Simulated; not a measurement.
Consider the formal exchange of groups at a B–C bond: `BCSCF` + `C[SiH2]CF` → `BC[SiH2]CF` + `CSCF`.

Gas-phase electronic energies from the program, PBE0-D4/def2-TZVP geometries. CCSD(T)/CBS adds triple-zeta CCSD(T) − MP2 to the extrapolated MP2 energy (def2 sets, frozen cores). Functionals use def2-TZVPP. B3LYP here is the variant with VWN-RPA as its local correlation; programs differ in this. Each species was taken in one conformer, which may not be the lowest.

| level | ΔE (kJ/mol) | difference from CCSD(T)/CBS |
| --- | --- | --- |
| PBE-D4 | -17.9 | -2.3 |
| PBE0-D4 | -16.8 | -1.2 |
| B3LYP-D4 | -15.1 | 0.5 |
| PBE | -17.4 | -1.8 |
| r2SCAN | -17.0 | -1.4 |
| PBE0 | -16.3 | -0.7 |
| HF/def2-TZVPP | -10.5 | 5.1 |
| HF/def2-QZVPP | -10.6 | 5.0 |
| MP2/def2-QZVPP | -16.6 | -1.0 |
| CCSD/CBS(def2) | -14.5 | 1.1 |
| CCSD(T)/CBS | -15.6 | 0 |

Largest T1 diagnostic among the species: 0.011.

In def2-TZVPP, CCSD(T) changes the Hartree–Fock value by −5.7 kJ/mol (the triples alone add −1.2 kJ/mol) and MP2 changes it by −6.4 kJ/mol.

CCSD(T)/CBS has its own doubt, a few kJ/mol and more with outer-core shells, so smaller differences from it don't rank the levels.

Wall times of runs on species here (9 to 13 atoms): PBE-D4/def2-TZVPP single point (4 runs), 1.9 to 3.5 s each; CCSD(T)/def2-TZVPP single point (4 runs), 1.8 to 8.8 min each. They ran on 2 to 4 threads of Arm Neoverse V1 or Arm Neoverse V2. The hosts were shared, and the program was a development build.
